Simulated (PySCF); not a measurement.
Computed vibrations of [Sm(CN)3]−

[Sm(CN)3]− (singlet in the valence; each metal's 4f electrons, 6 of them, lie in its core potential, out of spins and levels). PySCF 2.14.0, RKS PBE0, Sm lcecp-0-SVP with ECP52, C def2-SVP, N def2-SVP; non-relativistic Hamiltonian with scalar-relativistic core potentials where named; density fitting; no spin-orbit coupling. Central differences of gradients.

```xyz
7

Sm    0.0000    0.0000    0.0000
C     2.6436    0.0000    0.0000
N     3.8131    0.0000    0.0000
C    -1.3218    2.2894    0.0000
N    -1.9065    3.3022    0.0000
C    -1.3218   -2.2894    0.0000
N    -1.9066   -3.3022    0.0000
```

Run from Python with OMP_NUM_THREADS=2. Where DIIS fails, smearing, a level shift and second-order steps follow.
It took 72 s on 2 threads of Arm Neoverse N1 (shared host).

Q: What are the harmonic wavenumbers and infrared intensities?

A: Modes are labelled in D3h; negative numbers are unstable modes, those under 60 cm⁻¹ near the noise; a finer grid moves soft modes by up to 10 cm⁻¹.
| cm⁻¹ | km/mol | symmetry |
| --- | --- | --- |
| 36 | 47.9 | a2'' |
| 42 | 13.3 | e' |
| 42 | 13.3 | e' |
| 106 | 0.0 | e'' |
| 106 | 0.0 | e'' |
| 116 | 27.7 | a2'' |
| 119 | 0.0 | a2' |
| 161 | 2.2 | e' |
| 161 | 2.2 | e' |
| 248 | 0.0 | a1' |
| 261 | 113.0 | e' |
| 261 | 113.0 | e' |
| 2257 | 0.0 | a1' |
| 2258 | 7.0 | e' |
| 2258 | 7.0 | e' |

Q: Is this a minimum?

A: Yes, within the noise of the softest modes. Ideal gas at 298.15 K and 1 bar: S = 467.7 J/(mol K), Cp = 128.4 J/(mol K), H − H(0 K) = 31.2 kJ/mol (rigid rotor, harmonic modes, spin degeneracy alone, that of the 4f electrons in the core included; the modes under 60 cm⁻¹ make these uncertain).

An lcecp potential fixes the number of 4f electrons, so in runs with it no electron can move into or out of that shell.
